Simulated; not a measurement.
Single points on C₄H₄Cu²⁺, that is [Cu(C2H2)2]+ with one electron fewer.

```yaml
crystal:
  periodic: [false, false, false]
  atoms:
    - {symbol: Cu, position_ang: [-0.000080, 0.000322, -0.000013]}
    - {symbol: C, position_ang: [-0.186261, 0.570658, 2.017815]}
    - {symbol: C, position_ang: [0.173911, -0.602895, 2.009383]}
    - {symbol: H, position_ang: [-0.500331, 1.591145, 2.203378]}
    - {symbol: H, position_ang: [0.486898, -1.626305, 2.179936]}
    - {symbol: C, position_ang: [0.594368, 0.191542, -2.010443]}
    - {symbol: C, position_ang: [-0.582007, -0.159330, -2.016844]}
    - {symbol: H, position_ang: [1.619315, 0.498494, -2.182864]}
    - {symbol: H, position_ang: [-1.605803, -0.463630, -2.200358]}
basis:
  gaussian: {orbitals: def2-TZVP, initial_orbitals: start.molden}
total_charge: 2
magnetization: {spin_polarized: true, initial_magnetization: 1}
hamiltonian: {xc: pbe, dispersion: d4}
scf: {omitted_lower_state_checks: [starts]}
output: {orbitals: {seedname: orbitals}}
```

The file start.molden holds the orbitals of an earlier run on this structure, at another level or in another basis.

```sh
$ dft run in.yaml --threads 4 --pin off --events-out ev --progress --plain --max-ram 3916MiB
```

It prints (some lines left out):

```
Functional definition: PBE
1349 factors; their error is unknown
mean field evaluation 1: about -48817.9071 eV, gradient 7.5e0 eV
mean field evaluation 2: about -48818.2845 eV, gradient 1.2e0 eV
mean field evaluation 4: about -48818.3897 eV, gradient 4.3e-1 eV
mean field evaluation 8: about -48818.3384 eV, gradient 7.4e-2 eV
mean field evaluation 16: about -48818.3387 eV, gradient 2.4e-4 eV
mean field -48818.33866486 eV, -1794.0408556753 hartree, gradient 9.6e-6 eV, S^2 0.752427; 0 other end points of the search recorded, 0 dependent functions left out
reference -48818.33871976 eV, -1794.0408576927 hartree; 28, 27 occupied and 165, 166 virtual orbitals, 1349 factors
Total energy: -48818.48105270 eV, -1794.0460883316 hartree
Checks for a lower state left out: starts
```

It took 4.4 s on 4 threads of INTEL XEON PLATINUM 8581C on a shared host, peak host memory 0.55 GiB.

As the first input, with `hamiltonian: {xc: r2scan, dispersion: d4}` (abridged; 9 s):

```
Functional definition: r2SCAN
mean field evaluation 16: about -48827.6184 eV, gradient 2.2e-5 eV
mean field -48827.61840700 eV, -1794.3818799088 hartree, gradient 6.8e-6 eV, S^2 0.758614
Total energy: -48827.65256261 eV, -1794.3831351042 hartree
Checks for a lower state left out: starts
```

The first input with `hamiltonian: {xc: pbe0, dispersion: d4}` (abridged; 9.5 s):

```
Functional definition: PBE0
mean field evaluation 16: about -48818.1856 eV, gradient 1.7e-5 eV
mean field -48818.18561364 eV, -1794.0352311467 hartree, gradient 2.5e-6 eV, S^2 0.754341
Total energy: -48818.30583703 eV, -1794.0396492746 hartree
Checks for a lower state left out: starts
```

Geometry: B3LYP-D4/def2-SVP, that of the charge +1 singlet.

At PBE-D4/def2-TZVP the gap within one spin of the charge 2 doublet nearly closes, so an electron or hole may be smeared out by delocalisation error.

Hardware used for the timed runs behind this: 4 threads of Intel Xeon Platinum 8581C. The machines were shared with other jobs. The program was a development build.
